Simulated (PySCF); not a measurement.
Solvent effects on NMR parameters

Mapped SMILES: `[O:1]=[c:2]1[cH:3][cH:4][cH:5][cH:6][o:7]1` (H(Xn): hydrogen on atom n).

GIAO PBE0/pcSseg-1 in PySCF 2.14.0 with density-fitted response routines on one PBE0-D3(BJ)/def2-SVP conformer, non-relativistic, equivalent nuclei averaged. Solvents enter as an IEF-PCM continuum (methanol with ε = 32.6, acetonitrile with ε = 35.7) around the gas-phase geometry. Shifts are referred to TMS computed in the same medium.

Gas phase, δ in ppm: C6 161.5, C2 159.3, C4 148.4, C3 121.7, C5 108.8, H(C6) 7.58, H(C4) 7.21, H(C3) 6.16, H(C5) 5.91. Dipole moment 4.69 D.

Q: How does each δ change in the continuum?

A: 
```
atoms                        environment  Δδ, methanol  Δδ, acetonitrile
   C6                unsaturated ring CH          +2.4              +2.4
   C2               ring carbonyl carbon          +4.8              +4.8
   C4                unsaturated ring CH          +6.4              +6.4
   C3                unsaturated ring CH          -1.2              -1.2
   C5                unsaturated ring CH          +3.7              +3.7
H(C6)  hydrogen on a unsaturated ring CH         +0.31             +0.31
H(C4)  hydrogen on a unsaturated ring CH         +0.58             +0.58
H(C3)  hydrogen on a unsaturated ring CH         +0.20             +0.20
H(C5)  hydrogen on a unsaturated ring CH         +0.58             +0.59
```

Changes are relative to the gas phase. The dipole moment becomes 6.24 D in methanol, 6.25 D in acetonitrile.

Q: Which nuclei move most (in ppm), and what does the model miss?

A: C4 (unsaturated ring CH, +6.4 ppm) in acetonitrile. A continuum only polarises the solute; specific hydrogen bonds, the anisotropy of aromatic solvents and changes of geometry or conformer are outside it.

Run times: 3 timed runs behind this (PBE0/pcSseg-1 NMR shielding; inputs of 11 atoms) took 12 to 33 s of wall time each, on one thread of Intel Xeon at 2.5 GHz (where recorded). Some hosts were shared with other jobs.
